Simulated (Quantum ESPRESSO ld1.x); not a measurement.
Input file for ld1.x (Quantum ESPRESSO 7.5):

```
 &input
    zed=101.0,
    iswitch=1,
    rel=2,
    dft='RXC-VWN',
    config='[Hg] 5f6 6p2',
    rel_dist='energy',
    lsmall=.true.,
    prefix='ld1',
    max_out_wfc=37,
    file_charge='ld1.rho',
 /
```

Command: `OMP_NUM_THREADS=1 ld1.x < ld1.in > ld1.out`

Output:

```
     Program LD1 v.7.5 starts

     --------------------------- All-electron run ----------------------------

     dirac relativistic calculation

     atomic number is101.00
     dft =RXC-VWN   lsd =0 sic =0 latt =0  beta=0.20 tr2=1.0E-14
     Exchange-correlation= RXC-VWN
                           (   3   2   0   0   0   0   0)
     mesh =2153 r(mesh) =  99.57185 a.u. xmin = -8.00 dx = 0.00800
     1 Ry =  13.60569312 eV, c = 137.03599908

     n l j   nl                  e(Ry)          e(Ha)          e(eV)
     Spin orbit split results
     1 0 0.5 1S 1( 2.00)    -10676.1991     -5338.0995   -145257.0882
     2 0 0.5 2S 1( 2.00)     -2084.2618     -1042.1309    -28357.8270
     2 1 0.5 2P 1( 2.00)     -2014.8613     -1007.4307    -27413.5852
     2 1 1.5 2P 1( 4.00)     -1569.3524      -784.6762    -21352.1275
     3 0 0.5 3S 1( 2.00)      -555.0036      -277.5018     -7551.2085
     3 1 0.5 3P 1( 2.00)      -523.8285      -261.9142     -7127.0491
     3 1 1.5 3P 1( 4.00)      -418.4896      -209.2448     -5693.8414
     4 0 0.5 4S 1( 2.00)      -161.7775       -80.8887     -2201.0949
     4 1 0.5 4P 1( 2.00)      -147.4157       -73.7078     -2005.6922
     4 1 1.5 4P 1( 4.00)      -118.5982       -59.2991     -1613.6110
     3 2 1.5 3D 1( 4.00)      -371.7394      -185.8697     -5057.7726
     3 2 2.5 3D 1( 6.00)      -351.5594      -175.7797     -4783.2095
     5 0 0.5 5S 1( 2.00)       -50.8136       -25.4068      -691.3538
     5 1 0.5 5P 1( 2.00)       -44.8253       -22.4127      -609.8796
     5 1 1.5 5P 1( 4.00)       -37.0725       -18.5362      -504.3965
     4 2 1.5 4D 1( 4.00)       -96.5505       -48.2753     -1313.6370
     4 2 2.5 4D 1( 6.00)       -91.4383       -45.7191     -1244.0811
     6 0 0.5 6S 1( 2.00)       -20.0385       -10.0193      -272.6383
     5 2 1.5 5D 1( 4.00)       -28.3559       -14.1779      -385.8014
     5 2 2.5 5D 1( 6.00)       -27.1579       -13.5790      -369.5022
     4 3 2.5 4F 1( 6.00)       -62.2522       -31.1261      -846.9845
     4 3 3.5 4F 1( 8.00)       -60.8137       -30.4068      -827.4120
     5 3 2.5 5F 1( 6.00)       -17.0345        -8.5173      -231.7666
     5 3 3.5 5F 1( 0.00)       -16.7973        -8.3986      -228.5386
     6 1 0.5 6P 1( 2.00)       -17.8395        -8.9198      -242.7188
     6 1 1.5 6P 1( 0.00)       -15.8115        -7.9058      -215.1266
     Averaged results
     1 0     1S 1( 2.00)    -10676.1991     -5338.0995   -145257.0882
     2 0     2S 1( 2.00)     -2084.2618     -1042.1309    -28357.8270
     2 1     2P 1( 6.00)     -1717.8554      -858.9277    -23372.6134
     3 0     3S 1( 2.00)      -555.0036      -277.5018     -7551.2085
     3 1     3P 1( 6.00)      -453.6026      -226.8013     -6171.5773
     4 0     4S 1( 2.00)      -161.7775       -80.8887     -2201.0949
     4 1     4P 1( 6.00)      -128.2040       -64.1020     -1744.3048
     3 2     3D 1(10.00)      -359.6314      -179.8157     -4893.0348
     5 0     5S 1( 2.00)       -50.8136       -25.4068      -691.3538
     5 1     5P 1( 6.00)       -39.6567       -19.8284      -539.5575
     4 2     4D 1(10.00)       -93.4832       -46.7416     -1271.9035
     6 0     6S 1( 2.00)       -20.0385       -10.0193      -272.6383
     5 2     5D 1(10.00)       -27.6371       -13.8185      -376.0218
     4 3     4F 1(14.00)       -61.4302       -30.7151      -835.8002
     5 3     5F 1( 6.00)       -16.8990        -8.4495      -229.9220
     6 1     6P 1( 2.00)       -16.4875        -8.2438      -224.3240

     final scf error:  4.4E-15 reached in  35 iterations

     Etot =  -71389.884999 Ry,  -35694.942499 Ha, -971308.867381 eV

     Ekin =   92854.728001 Ry,   46427.364001 Ha, 1263352.934203 eV
     Encl = -188023.006898 Ry,  -94011.503449 Ha,-2558183.331923 eV
     Eh   =   24671.817944 Ry,   12335.908972 Ha,  335677.183733 eV
     Exc  =    -893.424046 Ry,    -446.712023 Ha,  -12155.653394 eV

     normalization and overlap integrals

     s(1S/1S) =  1.000000  <r> =   0.0118  <r2> =    0.0002  r(max) =   0.0068
     s(1S/2S) = -0.000000
     s(1S/3S) = -0.000000
     s(1S/4S) = -0.000000
     s(1S/5S) = -0.000000
     s(1S/6S) = -0.000000
     s(2S/2S) =  1.000000  <r> =   0.0488  <r2> =    0.0029  r(max) =   0.0418
     s(2S/3S) = -0.000000
     s(2S/4S) = -0.000000
     s(2S/5S) =  0.000000
     s(2S/6S) = -0.000000
     s(2P/2P) =  1.000000  <r> =   0.0390  <r2> =    0.0020  r(max) =   0.0299
     s(2P/3P) =  0.000000
     s(2P/4P) =  0.000000
     s(2P/5P) =  0.000000
     s(2P/6P) =  0.000000
     s(2P/2P) =  1.000000  <r> =   0.0505  <r2> =    0.0031  r(max) =   0.0392
     s(2P/3P) =  0.000000
     s(2P/4P) =  0.000000
     s(2P/5P) =  0.000000
     s(2P/6P) =  0.000000
     s(3S/3S) =  1.000000  <r> =   0.1277  <r2> =    0.0188  r(max) =   0.1192
     s(3S/4S) =  0.000000
     s(3S/5S) =  0.000000
     s(3S/6S) =  0.000000
     s(3P/3P) =  1.000000  <r> =   0.1193  <r2> =    0.0168  r(max) =   0.1100
     s(3P/4P) =  0.000000
     s(3P/5P) =  0.000000
     s(3P/6P) =  0.000000
     s(3P/3P) =  1.000000  <r> =   0.1398  <r2> =    0.0228  r(max) =   0.1291
     s(3P/4P) =  0.000000
     s(3P/5P) =  0.000000
     s(3P/6P) =  0.000000
     s(4S/4S) =  1.000000  <r> =   0.2751  <r2> =    0.0856  r(max) =   0.2631
     s(4S/5S) =  0.000000
     s(4S/6S) =  0.000000
     s(4P/4P) =  1.000000  <r> =   0.2720  <r2> =    0.0844  r(max) =   0.2589
     s(4P/5P) =  0.000000
     s(4P/6P) =  0.000000
     s(4P/4P) =  1.000000  <r> =   0.3110  <r2> =    0.1099  r(max) =   0.2967
     s(4P/5P) =  0.000000
     s(4P/6P) =  0.000000
     s(3D/3D) =  1.000000  <r> =   0.1198  <r2> =    0.0168  r(max) =   0.0992
     s(3D/4D) =  0.000000
     s(3D/5D) =  0.000000
     s(3D/3D) =  1.000000  <r> =   0.1257  <r2> =    0.0184  r(max) =   0.1040
     s(3D/4D) =  0.000000
     s(3D/5D) =  0.000000
     s(5S/5S) =  1.000000  <r> =   0.5539  <r2> =    0.3431  r(max) =   0.5320
     s(5S/6S) =  0.000000
     s(5P/5P) =  1.000000  <r> =   0.5690  <r2> =    0.3636  r(max) =   0.5449
     s(5P/6P) =  0.000000
     s(5P/5P) =  1.000000  <r> =   0.6462  <r2> =    0.4682  r(max) =   0.6144
     s(5P/6P) =  0.000000
     s(4D/4D) =  1.000000  <r> =   0.3040  <r2> =    0.1064  r(max) =   0.2828
     s(4D/5D) =  0.000000
     s(4D/4D) =  1.000000  <r> =   0.3150  <r2> =    0.1141  r(max) =   0.2920
     s(4D/5D) = -0.000000
     s(6S/6S) =  1.000000  <r> =   1.0912  <r2> =    1.3189  r(max) =   1.0585
     s(5D/5D) =  1.000000  <r> =   0.6938  <r2> =    0.5442  r(max) =   0.6498
     s(5D/5D) =  1.000000  <r> =   0.7175  <r2> =    0.5815  r(max) =   0.6709
     s(4F/4F) =  1.000000  <r> =   0.2966  <r2> =    0.1021  r(max) =   0.2429
     s(4F/5F) =  0.000000
     s(4F/4F) =  1.000000  <r> =   0.3019  <r2> =    0.1056  r(max) =   0.2488
     s(4F/5F) = -0.000000
     s(5F/5F) =  1.000000  <r> =   0.8477  <r2> =    0.8246  r(max) =   0.7504
     s(5F/5F) =  1.000000  <r> =   0.8606  <r2> =    0.8492  r(max) =   0.7625
     s(6P/6P) =  1.000000  <r> =   1.1529  <r2> =    1.4744  r(max) =   1.1106
     s(6P/6P) =  1.000000  <r> =   1.2853  <r2> =    1.8298  r(max) =   1.2422

     ------------------------ End of All-electron run ------------------------
```

Run on one thread of a shared host, so times are rough (Intel(R) Xeon(R) Processor @ 2.60GHz): 0.96 s of CPU time, 1 s wall, 35 iterations on 2153 mesh points.
